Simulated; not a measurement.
Polarisabilities and homonuclear dispersion coefficients (atomic units). Level of theory: scalar-relativistic Kohn-Sham, LDA (Slater exchange, VWN5 correlation), spin-polarised, spherical densities, finite nucleus; open shells are filled with parallel spins first (spin-orbit coupling, left out, can overturn this in heavy ions); Fermi nuclear charge, rms radius of each element as measured or else 0.836 A^(1/3) + 0.57 fm (a radial shooting solver on a logarithmic mesh with Libxc functionals). Response by self-consistent Sternheimer equations with the Hartree and adiabatic LDA kernel, the relativistic mass of each level held fixed and spin-orbit coupling left out. For heavy and open-shell atoms this level of theory can miss by tens of per cent. "Uncoupled" leaves out the induced potential. Quadrupole and octupole values are given only where no p, d or f shell is open.

species      configuration  alpha1 (bohr^3)  alpha1, uncoupled     C6  recommended alpha1
Pb+               [Hg] 6p1            26.50              43.23  225.9                   -
U         [Rn] 5f3 6d1 7s2            145.7              294.3      -          129 +/- 17
Bh3+         [Rn] 5f14 6d4            10.62              16.66  75.15                   -
F             [He] 2s2 2p5            4.209              4.894  11.36       3.74 +/- 0.08
U2+               [Rn] 5f4            26.59              107.8      -                   -
Bh+      [Rn] 5f14 6d4 7s2            31.19              60.60  337.0                   -

Recommended values: Schwerdtfeger and Nagle, table of static dipole polarisabilities (2023 update), measured or computed.

Run times: 6 timed runs behind this took 0.26 to 2.2 s of wall time each (median 1.9 s), on one thread (processor not recorded).
